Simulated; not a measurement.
All-electron atom: Cn in [Rn] 5f14 6d9 7s2 7p1 (a chosen configuration; the ground configuration is not known). Method: scalar-relativistic Kohn-Sham, r2SCAN, spin-polarised, spherical densities, finite nucleus; open shells are filled with parallel spins first (spin-orbit coupling, left out, can overturn this in heavy ions); meta-GGA in the generalised Kohn-Sham scheme; Fermi nuclear charge, rms radius 6.07 fm (estimated from 0.836 A^(1/3) + 0.57 fm); computed with a radial shooting solver on a logarithmic mesh with Libxc functionals.

Normalised radial functions P(r) = r R(r), r in bohr:

| r | 6d up | 7s down |
|---|---|---|
| 0.002306 | 0.0002 | 0.0720 |
| 0.003201 | 0.0006 | 0.0730 |
| 0.004444 | 0.0013 | 0.0669 |
| 0.006169 | 0.0030 | 0.0504 |
| 0.008564 | 0.0067 | 0.0204 |
| 0.01189 | 0.0147 | -0.0225 |
| 0.0165 | 0.0309 | -0.0700 |
| 0.02291 | 0.0611 | -0.1012 |
| 0.0318 | 0.1101 | -0.0851 |
| 0.04415 | 0.1731 | -0.0031 |
| 0.06129 | 0.2184 | 0.1075 |
| 0.08508 | 0.1798 | 0.1339 |
| 0.1181 | 0.0023 | -0.0098 |
| 0.1639 | -0.2342 | -0.1838 |
| 0.2276 | -0.2671 | -0.0882 |
| 0.3159 | 0.0622 | 0.2121 |
| 0.4386 | 0.4175 | 0.1816 |
| 0.6088 | 0.2586 | -0.2449 |
| 0.8452 | -0.3518 | -0.3580 |
| 1.173 | -0.8197 | 0.1295 |
| 1.629 | -0.8247 | 0.6566 |
| 2.261 | -0.5420 | 0.7432 |
| 3.139 | -0.2533 | 0.4802 |
| 4.357 | -0.0825 | 0.1908 |
| 6.048 | -0.0173 | 0.0436 |
| 8.396 | -0.0019 | 0.0049 |
| 11.66 | -0.0001 | 0.0002 |

6d up: eigenvalue -12.481 eV, 3 radial nodes at r = 0.118, 0.301, 0.708 bohr, <r> = 1.69 bohr, 90 % of the charge inside 2.56 bohr. 7s down: eigenvalue -11.785 eV, 6 radial nodes at r = 0.0101, 0.0446, 0.116, 0.251, 0.510, 1.10 bohr, <r> = 2.35 bohr, 90 % of the charge inside 3.42 bohr.

Time and hardware: the run behind this needed 0.34 s on one thread (processor not recorded).
